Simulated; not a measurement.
Excited configurations of Bh I: one electron is placed in a higher orbital outside [Rn] 5f14 6d4 7s2. The ground configuration is [Rn] 5f14 6d5 7s2. Calculated with a radial shooting solver on a logarithmic mesh with Libxc functionals: Dirac Kohn-Sham, PBEsol, spin-unpolarised, spherical densities, finite nucleus; open shells fill j = l - 1/2 first; Fermi nuclear charge, rms radius 5.97 fm (estimated from 0.836 A^(1/3) + 0.57 fm). Excitation = E - E(ground); binding = E(ion) - E, where the ion is the core of charge +1; n* = 1/sqrt(2 binding) in atomic units, and the quantum defect is n - n*.

| outer orbital | excitation (eV) | binding (eV) | n* | eigenvalue (eV) | <r> (bohr) |
|---|---|---|---|---|---|
| 6f5/2 | 6.613 | 0.906 | 3.875 | -0.426 | 17.31 |
| 7p1/2 | 1.633 | 5.887 | 1.520 | -3.046 | 3.693 |
| 7d3/2 | 5.970 | 1.550 | 2.963 | -0.713 | 10.60 |
| 7f5/2 | 6.892 | 0.628 | 4.655 | -0.360 | 29.25 |

The Delta-SCF ionisation energy is 7.520 eV (NIST Atomic Spectra Database: 7.7 eV, semi-empirical). Self-interaction in the functional shifts the binding energies and quantum defects, so they are the method's values and not measured ones. Spin polarisation and multiplet splitting are left out, so open shells lie too high by an amount that depends on their filling.

Beside tabulated values, note that spin-unpolarised runs miss the spin-polarisation part of the exchange energy of open shells.

Cost: 6 timed runs behind this needed 0.21 to 0.27 s of wall time each (median 0.23 s), on one thread (processor not recorded).
